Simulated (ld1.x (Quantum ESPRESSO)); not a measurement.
## Scattering properties, PAW potential for fermium (Fm)

```
Element                 : Fm
Generator               : ld1.x (Quantum ESPRESSO) 7.5
Type                    : PAW
Functional              : PBE
Relativity              : fully relativistic
Frozen core             : [Xe] 4f14 5d10
Valence charge          : 22
Reference configuration : 5f12 6s2 6p6 6d0 7s1 7p0 (charge +1)
Partial waves           : 6s (bound): rcut 1.60, rcutus 2.05 bohr; 7s (bound): rcut 1.60, rcutus 2.05 bohr; 6p (bound): rcut 2.10, rcutus 2.35 bohr; 7p (bound, empty): rcut 2.10, rcutus 2.35 bohr; 6d (bound, empty): rcut 2.75, rcutus 3.65 bohr; 6d channel at 0.1 Ry: rcut 2.75, rcutus 3.65 bohr; 5f (bound): rcut 1.25, rcutus 1.65 bohr; 5f channel at -0.35 Ry: rcut 1.25, rcutus 1.65 bohr
Local potential         : all-electron potential smoothed inside 2.55 bohr (lloc = -1)
Core correction         : Bessel-smoothed model core inside 0.85 bohr
Augmentation charge     : BESSEL, radius 1.25 bohr
```

Open shells are filled in proportion to 2j + 1 (rel_dist='average').

The phase is arctan(r·u′/u) with u = r·R(r), unwrapped; energies in Ry, scanned from -7 to 5 Ry. A pole is an energy at which the radial function vanishes at the test radius. The pseudo phase is shifted by a multiple of π to meet the all-electron one at the reference energy, and phase errors are pseudo minus all-electron; the curves can meet again beyond the range given. Levels narrower than the energy grid can be missing from the lists of poles.

| channel | radius (bohr) | reference energy (Ry) | poles, all-electron | poles, pseudo | unbroken range about the reference energy with phases within 0.05 rad | phase error 1 Ry above the reference energy (rad) |
| --- | --- | --- | --- | --- | --- | --- |
| s | 3.96 | -0.70 | -0.10, 3.71 | -0.11, 2.85 | below 1.0 | -0.005 |
| p3/2 | 3.96 | -0.36 | -2.08, 1.08 | -2.08, 1.05, 3.59 | below 1.9 | -0.003 |
| d3/2 | 3.96 | -0.49 | -0.24, 2.53 | -0.25 | below 0.2 | +0.135 |
| d5/2 | 3.96 | -0.44 | -0.14, 2.68 | -0.17, -0.10 | below -0.2 | -3.106 |
| f5/2 | 3.96 | -0.94 | -0.92, 1.63 | -0.92, 1.63 | below 3.0 | -0.000 |

The ghost test of this file was not conclusive.

Phases in the f5/2 channel:

| E (Ry) | all-electron | pseudo |
| --- | --- | --- |
| -7.00 | 1.475 | 1.475 |
| -6.74 | 1.474 | 1.474 |
| -6.48 | 1.472 | 1.472 |
| -6.22 | 1.470 | 1.470 |
| -5.96 | 1.468 | 1.468 |
| -5.70 | 1.465 | 1.465 |
| -5.44 | 1.463 | 1.463 |
| -5.18 | 1.460 | 1.460 |
| -4.92 | 1.457 | 1.457 |
| -4.66 | 1.454 | 1.454 |
| -4.40 | 1.451 | 1.451 |
| -4.14 | 1.447 | 1.447 |
| -3.88 | 1.443 | 1.443 |
| -3.62 | 1.438 | 1.438 |
| -3.36 | 1.433 | 1.433 |
| -3.10 | 1.428 | 1.428 |
| -2.84 | 1.422 | 1.422 |
| -2.58 | 1.414 | 1.414 |
| -2.32 | 1.406 | 1.406 |
| -2.06 | 1.396 | 1.396 |
| -1.80 | 1.384 | 1.384 |
| -1.54 | 1.369 | 1.369 |
| -1.28 | 1.349 | 1.349 |
| -1.02 | 1.303 | 1.303 |
| -0.76 | -1.824 | -1.824 |
| -0.50 | -1.877 | -1.877 |
| -0.24 | -1.950 | -1.950 |
| 0.02 | -2.086 | -2.086 |
| 0.28 | -2.429 | -2.429 |
| 0.54 | -3.436 | -3.436 |
| 0.80 | -4.243 | -4.243 |
| 1.06 | -4.507 | -4.507 |
| 1.32 | -4.627 | -4.627 |
| 1.58 | -4.701 | -4.700 |
| 1.84 | -4.758 | -4.758 |
| 2.10 | -4.813 | -4.812 |
| 2.36 | -4.880 | -4.879 |
| 2.62 | -4.987 | -4.982 |
| 2.88 | -5.237 | -5.216 |
| 3.14 | -6.226 | -6.116 |
| 3.40 | -7.318 | -7.273 |
| 3.66 | -7.589 | -7.571 |
| 3.92 | -7.695 | -7.684 |
| 4.18 | -7.753 | -7.745 |
| 4.44 | -7.791 | -7.784 |
| 4.70 | -7.820 | -7.813 |
| 4.96 | -7.844 | -7.837 |

The run behind this took 6 s on one thread (processor not recorded).
